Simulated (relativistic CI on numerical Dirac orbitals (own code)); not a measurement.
# Calculated levels, Sg LXXI

These numbers are calculated, not measured: Dirac-Coulomb-Breit CI, KLI orbitals optimised for each configuration, model QED (radiative potential, 1s self-energy scaled to tabulated hydrogen-like ionisation energies), unscaled Slater integrals (own radial code, finite nucleus).

Configuration list (outside the closed core [Ar] 3d10): 4s²4p⁶, 4s²4p⁵4d, 4s²4p⁵4f, 4s4p⁶4d, 4s4p⁶4f, 4s²4p⁵5s, 4p⁶4d4f, 4s²4p⁵5p, 4s²4p⁵5d, 4s4p⁶5s, 4s²4p⁵5f, 4s²4p⁵5g, 4s4p⁶5p, 4p⁶4f5s, 4s4p⁶5d, 4s²4p⁵6s, 4s4p⁶5f, 4s²4p⁵6p, 4s4p⁶5g, 4s²4p⁵6d, 4s²4p⁵6f, 4p⁶4d², 4p⁵4d³, 4p⁵4d²4f, 4p⁵4d²5s, 4p⁵4d²5p, 4p⁶4f², 4p⁵4d4f², 4p⁵4f³, 4p⁵4f²5s, 4p⁵4f²5p, 4p⁶4d5s, 4p⁵4d4f5s, 4p⁵4d5s², 4p⁵4d5s5p. Double excitations out of closed p, d and f shells are left out; levels of such configurations are missing from the list, as are those of other unlisted configurations, and high levels can miss mixing partners. These lack a partner that the ground configuration has and come out too high: 4s²4p⁵5d, 4s²4p⁵5f, 4s²4p⁵5g, 4s²4p⁵6s, 4s²4p⁵6p.

| No. | Configuration | Term | J | E (eV) | % | Landé g | jj configuration (%) |
| --- | --- | --- | --- | --- | --- | --- | --- |
| 1 | 4s²4p⁶ | ¹S | 0 | 0.00 | 100 |  | closed (100) |
| 2 | 4s²4p⁵4d | ³P° | 0 | 267.95 | 100 |  | 4p3/2^3 4d3/2 (100) |
| 3 | 4s²4p⁵4d | ³P° | 1 | 278.32 | 62 | 1.124 | 4p3/2^3 4d3/2 (99) |
| 4 | 4s²4p⁵4d | ³F° | 3 | 280.43 | 54 | 1.056 | 4p3/2^3 4d3/2 (100) |
| 5 | 4s²4p⁵4d | ³D° | 2 | 283.08 | 53 | 1.059 | 4p3/2^3 4d3/2 (100) |
| 6 | 4s²4p⁵4d | ³F° | 4 | 399.92 | 100 | 1.238 | 4p3/2^3 4d5/2 (100) |
| 7 | 4s²4p⁵4d | ¹D° | 2 | 404.28 | 47 | 1.198 | 4p3/2^3 4d5/2 (100) |
| 8 | 4s²4p⁵4d | ³D° | 3 | 413.05 | 70 | 1.225 | 4p3/2^3 4d5/2 (100) |
| 9 | 4s²4p⁵4d | ¹P° | 1 | 442.69 | 58 | 1.014 | 4p3/2^3 4d5/2 (98) |
| 10 | 4s²4p⁵4f | ³D | 1 | 722.66 | 100 | 0.489 | 4p3/2^3 4f5/2 (100) |
| 11 | 4s²4p⁵4f | ³G | 4 | 731.60 | 54 | 1.025 | 4p3/2^3 4f5/2 (100) |
| 12 | 4s²4p⁵4f | ³D | 2 | 732.69 | 55 | 0.939 | 4p3/2^3 4f5/2 (96) |
| 13 | 4s²4p⁵4f | ³F | 3 | 737.43 | 51 | 0.989 | 4p3/2^3 4f5/2 (100) |
| 14 | 4s²4p⁵4f | ³G | 5 | 767.37 | 100 | 1.189 | 4p3/2^3 4f7/2 (100) |
| 15 | 4s²4p⁵4f | ¹F | 3 | 772.93 | 44 | 1.130 | 4p3/2^3 4f7/2 (100) |
| 16 | 4s²4p⁵4f | ³F | 4 | 778.91 | 71 | 1.168 | 4p3/2^3 4f7/2 (100) |
| 17 | 4s²4p⁵4f | ¹D | 2 | 779.53 | 63 | 0.987 | 4p3/2^3 4f7/2 (96) |
| 18 | 4s²4p⁵4d | ³F° | 2 | 947.28 | 74 | 0.754 | 4p1/2 4p3/2^4 4d3/2 (100) |
| 19 | 4s²4p⁵4d | ³D° | 1 | 978.87 | 47 | 0.827 | 4p1/2 4p3/2^4 4d3/2 (100) |
| 20 | 4s²4p⁵4d | ³P° | 2 | 1074.44 | 47 | 1.274 | 4p1/2 4p3/2^4 4d5/2 (100) |
| 21 | 4s²4p⁵4d | ³F° | 3 | 1078.63 | 44 | 1.099 | 4p1/2 4p3/2^4 4d5/2 (100) |
| 22 | 4s4p⁶4d | ³D | 1 | 1170.63 | 100 | 0.488 | 4s 4d3/2 (100) |
| 23 | 4s4p⁶4d | ³D | 2 | 1176.62 | 67 | 1.097 | 4s 4d3/2 (99) |
| 24 | 4s4p⁶4d | ³D | 3 | 1293.75 | 98 | 1.318 | 4s 4d5/2 (98) |
| 25 | 4s4p⁶4d | ¹D | 2 | 1307.73 | 67 | 1.044 | 4s 4d5/2 (99) |
| 26 | 4s²4p⁵4f | ³G | 3 | 1400.72 | 73 | 0.814 | 4p1/2 4p3/2^4 4f5/2 (100) |
| 27 | 4s²4p⁵4f | ³F | 2 | 1412.59 | 44 | 0.879 | 4p1/2 4p3/2^4 4f5/2 (99) |
| 28 | 4s²4p⁵4f | ³D | 3 | 1442.94 | 53 | 1.193 | 4p1/2 4p3/2^4 4f7/2 (99) |
| 29 | 4s²4p⁵4f | ³G | 4 | 1443.64 | 41 | 1.073 | 4p1/2 4p3/2^4 4f7/2 (100) |
| 30 | 4s4p⁶4f | ³F° | 2 | 1622.70 | 100 | 0.656 | 4s 4f5/2 (100) |

Energies count from the lowest computed level; ° marks odd parity. Filled j subshells are mostly left out of the jj labels.

The mean weight of the leading LS term, summed over parents, in these 30 levels is 68 %, and that of the leading jj configuration (from the same eigenvectors) 99 %, so jj coupling describes them better and the LS labels are nominal.

At this charge energies of transitions that change n are usually good to better than 1 %, and those within a shell (Δn = 0) to a few per cent.

LS names give the leading component of a level, which can be under half, so a name can repeat, a term be missing and a line seem to break the LS rules.

The run behind this needed 4.6 s (wall time) on one thread of Arm Neoverse V1. The host was shared, so the time is rough.
